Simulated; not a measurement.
Compare A (`FCO[SiH2][SiH3]`) with its isomer B (`O[SiH](F)C[SiH3]`).

Isolated molecules relaxed with PBE0-D4/def2-TZVP; ΔE leaves out vibrations. CBS: MP2 limit from def2 TZ/QZ plus the TZ coupled-cluster correction, frozen cores. DFT in def2-TZVPP. B3LYP here is the variant with VWN-RPA as its local correlation; programs differ in this. One conformer a species, not always the lowest.

A:

```xyz
12

F    -1.3064    0.2957   -1.9896
C    -0.8940    1.2727   -1.1086
O     0.4544    1.1894   -0.8939
Si    1.2200   -0.1456   -0.2543
Si   -0.0290   -1.1296    1.4749
H    -1.1189    2.2419   -1.5595
H    -1.4687    1.1224   -0.1847
H     1.4898   -1.1530   -1.3134
H     2.5149    0.3683    0.2558
H    -1.3124   -1.6865    0.9701
H    -0.3280   -0.1400    2.5459
H     0.7783   -2.2357    2.0572
```

B:

```xyz
12

O    -1.7002   -1.3622    1.6340
Si   -0.7781   -1.0627    0.3199
F     0.4146   -2.1279    0.2462
C    -0.0029    0.6183    0.3272
Si    1.0952    1.0056   -1.1458
H    -1.3286   -1.2258    2.5063
H    -1.6621   -1.2880   -0.8402
H    -0.8086    1.3604    0.3673
H     0.5924    0.7411    1.2398
H     1.4979    2.4371   -1.1267
H     0.3626    0.7400   -2.4127
H     2.3179    0.1640   -1.1154
```

Problem. Which is lower in electronic energy at CCSD(T)/CBS, and by how much? (Estimate.)

Solution. The calculation gave: B, by 77.2 kcal/mol.

Problem. Give E(B) − E(A) in kcal/mol with PBE0-D4, B3LYP-D4, CCSD/def2-TZVPP, B3LYP, HF/def2-TZVPP, r2SCAN-D4, PBE-D4. (Estimate.)

Solution. Computed: PBE0-D4 -71.3, B3LYP-D4 -72.1, CCSD/def2-TZVPP -75.5, B3LYP -71.8, HF/def2-TZVPP -73.8, r2SCAN-D4 -73.8, PBE-D4 -68.4. None reverses the order clearly.

Largest T1 diagnostic: 0.013.

From PBE to PBE0 (25 % exact exchange), in def2-TZVPP and without D4, E(B) − E(A) moves by −2.9 kcal/mol. In def2-TZVPP, CCSD(T) changes the Hartree–Fock value by −1.4 kcal/mol (the triples alone add +0.3 kcal/mol) and MP2 changes it by −6.6 kcal/mol.

Wall times of runs on species here (12 atoms): PBE-D4/def2-TZVPP single point (2 runs), 2.8 to 4.1 s each; PBE0-D4/def2-TZVPP single point (2 runs), 3.4 to 5.5 s each; r2SCAN-D4/def2-TZVPP single point (2 runs), 5.5 to 7.5 s each; B3LYP-D4/def2-TZVPP single point (2 runs), 5.5 to 9 s each; PBE0-D4/def2-TZVP relaxation (2 runs), 45 to 72 s each; CCSD(T)/def2-TZVPP single point (2 runs), 3.6 to 4.8 min each. They ran on 4 threads of Arm Neoverse V1. The hosts were shared, so the times are rough. The program was a development build.
